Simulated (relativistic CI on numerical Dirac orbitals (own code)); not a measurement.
**Energy levels of Ts⁸²⁺**

Computed by Dirac-Coulomb-Breit CI, KLI orbitals optimised for each configuration, a model potential for QED, unscaled Slater integrals (own radial code, finite nucleus).

Configurations in the expansion (outside the closed core [Ar] 3d10): 4s2 4p5, 4s2 4p4 4d, 4s 4p6, 4s2 4p4 4f, 4s 4p5 4d, 4s 4p5 4f, 4s2 4p3 4d 4f, 4s 4p4 4d2, 4p6 4d, 4s2 4p4 5s, 4p5 4d2, 4p4 4d3, 4p4 4d2 4f, 4p4 4d2 5s. Double excitations out of closed p, d and f shells are left out; levels of such configurations are missing from the list, as are those of other unlisted configurations, and high levels can miss mixing partners.

The lowest level is 4s2 4p5 2P°_3/2, with 100 % of that term; Hund's rules for 4s2 4p5 give 2P° with J = 3/2, in agreement.

```
No.  Configuration  Term     J   E (eV)    %  Landé g     jj configuration (%)
  1        4s2 4p5   2P°   3/2     0.00  100    1.317            4p3/2^3 (100)
  2     4s2 4p4 4d    2D   3/2   311.54   33    1.178      4p3/2^2 4d3/2 (100)
  3     4s2 4p4 4d    4D   5/2   318.80   32    1.139       4p3/2^2 4d3/2 (99)
  4     4s2 4p4 4d    4P   1/2   319.22   53    1.792      4p3/2^2 4d3/2 (100)
  5     4s2 4p4 4d    2F   7/2   320.39   38    1.091      4p3/2^2 4d3/2 (100)
  6     4s2 4p4 4d    2D   3/2   338.55   67    0.813      4p3/2^2 4d3/2 (100)
  7     4s2 4p4 4d    2F   7/2   519.31   50    1.239      4p3/2^2 4d5/2 (100)
  8     4s2 4p4 4d    4F   9/2   521.13   67    1.245      4p3/2^2 4d5/2 (100)
  9     4s2 4p4 4d    2P   1/2   530.84   64    1.077       4p3/2^2 4d5/2 (99)
 10     4s2 4p4 4d    2D   5/2   546.63   56    1.199      4p3/2^2 4d5/2 (100)
 11     4s2 4p4 4d    2P   3/2   558.33   45    1.204       4p3/2^2 4d5/2 (99)
 12     4s2 4p4 4d    2D   5/2   565.31   65    1.198       4p3/2^2 4d5/2 (99)
 13     4s2 4p4 4f   2F°   5/2   888.46   44    0.984      4p3/2^2 4f5/2 (100)
 14     4s2 4p4 4f   4D°   3/2   892.31   41    0.887      4p3/2^2 4f5/2 (100)
 15     4s2 4p4 4f   2G°   7/2   895.33   32    1.058       4p3/2^2 4f5/2 (98)
 16     4s2 4p4 4f   4D°   1/2   895.43   67    0.210      4p3/2^2 4f5/2 (100)
 17     4s2 4p4 4f   2G°   9/2   896.08   39    1.056      4p3/2^2 4f5/2 (100)
 18     4s2 4p4 4f   2F°   5/2   915.89   62    0.876       4p3/2^2 4f5/2 (99)
 19     4s2 4p4 4f   2G°   9/2   958.41   49    1.186      4p3/2^2 4f7/2 (100)
 20     4s2 4p4 4f   4G°  11/2   959.69   67    1.198      4p3/2^2 4f7/2 (100)
 21     4s2 4p4 4f   2D°   3/2   966.62   53    0.997      4p3/2^2 4f7/2 (100)
 22     4s2 4p4 4f   2F°   7/2   970.06   62    1.141       4p3/2^2 4f7/2 (98)
 23     4s2 4p4 4f   2D°   5/2   974.83   48    1.104       4p3/2^2 4f7/2 (99)
 24     4s2 4p4 4f   2F°   7/2   984.58   62    1.135      4p3/2^2 4f7/2 (100)
 25  4s2 4p3 4d 4f    2H   9/2  1196.85   28    0.899  4p3/2 4d3/2 4f5/2 (100)
 26  4s2 4p3 4d 4f    4H   7/2  1200.33   35    0.851  4p3/2 4d3/2 4f5/2 (100)
 27  4s2 4p3 4d 4f    4G   5/2  1209.58   51    0.607  4p3/2 4d3/2 4f5/2 (100)
 28  4s2 4p3 4d 4f    4D   1/2  1210.32   43    0.380  4p3/2 4d3/2 4f5/2 (100)
 29  4s2 4p3 4d 4f    2D   3/2  1211.14   25    0.939  4p3/2 4d3/2 4f5/2 (100)
 30  4s2 4p3 4d 4f    2I  11/2  1211.20   28    0.969   4p3/2 4d3/2 4f5/2 (99)
 31  4s2 4p3 4d 4f    2F   5/2  1211.46   25    0.997   4p3/2 4d3/2 4f5/2 (99)
 32  4s2 4p3 4d 4f    2G   7/2  1216.06   25    1.009   4p3/2 4d3/2 4f5/2 (99)
 33  4s2 4p3 4d 4f    4G   5/2  1224.69   30    0.864   4p3/2 4d3/2 4f5/2 (99)
 34  4s2 4p3 4d 4f    2G   7/2  1225.90   25    0.942   4p3/2 4d3/2 4f5/2 (98)
 35        4s2 4p5   2P°   1/2  1226.40  100    0.639      4p1/2 4p3/2^4 (100)
 36  4s2 4p3 4d 4f    4F   3/2  1228.12   42    0.612   4p3/2 4d3/2 4f5/2 (99)
 37  4s2 4p3 4d 4f    2H   9/2  1230.28   27    1.000   4p3/2 4d3/2 4f5/2 (99)
 38  4s2 4p3 4d 4f    2D   3/2  1237.99   24    1.080   4p3/2 4d3/2 4f5/2 (99)
 39  4s2 4p3 4d 4f    2D   5/2  1241.79   24    1.147   4p3/2 4d3/2 4f5/2 (98)
 40  4s2 4p3 4d 4f    4P   1/2  1243.98   32    1.625   4p3/2 4d3/2 4f5/2 (99)
 41  4s2 4p3 4d 4f    2H  11/2  1280.00   25    1.132   4p3/2 4d3/2 4f7/2 (99)
 42  4s2 4p3 4d 4f    2G   9/2  1282.57   22    1.131   4p3/2 4d3/2 4f7/2 (99)
 43  4s2 4p3 4d 4f    2G   7/2  1282.90   22    1.063   4p3/2 4d3/2 4f7/2 (99)
 44  4s2 4p3 4d 4f    2D   5/2  1288.41   21    1.066   4p3/2 4d3/2 4f7/2 (99)
 45  4s2 4p3 4d 4f    2P   3/2  1288.54   23    1.281   4p3/2 4d3/2 4f7/2 (99)
```

Energies count from the lowest computed level; ° marks odd parity. Filled j subshells are mostly left out of the jj labels.

The mean weight of the leading LS term, summed over parents, in these 45 levels is 44 %, and that of the leading jj configuration (from the same eigenvectors) 99 %, so jj coupling describes them better and the LS labels are nominal.

At this charge energies of transitions that change n are usually good to better than 1 %, and those within a shell (Δn = 0) to a few per cent.

LS names give the leading component of a level, which can be under half, so a name can repeat, a term be missing and a line seem to break the LS rules.

Cost: the calculation behind this took 1.1 s of wall time on one thread of Intel Xeon 6975P-C (Granite Rapids). The host was shared with other jobs.
